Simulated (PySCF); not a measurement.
Here is a job for PySCF.
```python
from pyscf import gto, scf, dft
import numpy

mol = gto.Mole()
mol.atom = '''
    B    -0.00000000   -0.00000000   -0.73991806
    N     0.00000000    0.00000000    0.52851290
'''
mol.basis = 'aug-cc-pvdz'
mol.spin = 2
mol.verbose = 4
mol.build()
print('smallest overlap eigenvalue', numpy.linalg.eigvalsh(mol.intor('int1e_ovlp'))[0])

mf = dft.UKS(mol)
mf.xc = 'b3lyp'
mf = mf.density_fit(auxbasis='def2-universal-jkfit')
mf.kernel()
```

What does this run give for the Mulliken (on the basis functions themselves) charges in atom order, nuclear repulsion energy, total energy, number of basis functions, HOMO energy?


```json
{
 "Mulliken (on the basis functions themselves) charges in atom order": "B1 -0.09, N2 0.09",
 "nuclear_repulsion_energy": "14.6017 Eh",
 "total_energy": "-79.4237 Eh",
 "number_of_basis_functions": "46",
 "HOMO energy": "-8.66 eV"
}
```

These values belong to the state on which the SCF converged, which isn't shown to be the lowest.
